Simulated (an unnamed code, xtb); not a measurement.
**Relaxing a trial structure of CH3Cl2Pb−**

The starting geometry of this gas-phase singlet has its atoms placed at random.

```
atom    x (Å)    y (Å)    z (Å)
   C  -0.2245  -2.0492  -0.3862
  Cl  -1.2080  -0.1063  -1.1949
  Cl   0.9109  -0.1698  -1.3237
  Pb  -0.1954   0.0957   1.4448
   H   0.3024  -1.6728  -1.3012
   H  -0.0618   1.1621   0.1728
   H   1.8268   0.3879   0.8111
```

Q: Guess where an optimisation with r2SCAN-D4/def2-SVPD ends from this start.

A: It ends as `Cl[CH](Cl)[PbH2-]`. Distances that change by over a tenth: Cl2–Pb4 (2.83 → 3.53 Å), Cl3–Pb4 (2.99 → 3.67 Å), Pb4–H6 (1.67 → 1.87 Å), Pb4–H7 (2.14 → 1.89 Å). Contacts that open: Cl2–Cl3 (2.12 → 2.97 Å), Cl3–H5 (1.62 → 2.34 Å). Contacts that close: C1–Cl2 (2.32 → 1.84 Å), C1–Cl3 (2.39 → 1.83 Å), C1–Pb4 (2.82 → 2.42 Å).

The energy falls by 9.97 eV over 20 steps:

```tsv
step	E − E(last) (eV)
1	9.974
3	4.501
5	2.327
7	0.999
9	0.148
12	0.013
14	0.002
16	0.001
18	0.000
20	0.000
```

Final geometry (Å):

```csv
atom,x (Å),y (Å),z (Å)
C,-0.0304,-0.9226,-0.8389
Cl,-1.7197,-1.0460,-1.5589
Cl,1.0762,-0.2082,-2.1023
Pb,-0.0972,0.0738,1.3669
H,0.2896,-1.9731,-0.7895
H,0.0521,1.8050,0.6708
H,1.7800,-0.0815,1.4746
```

From the same start GFN2-xTB reaches the same bonding as this run.

From so rough a start the end depends on the optimiser's path, so another program may land elsewhere. No frequencies were run, so the end isn't proven a minimum. Atoms past krypton carry core potentials, without spin–orbit terms. Run with the unnamed code, 79 s on 4 threads of Arm Neoverse N1 (shared host).
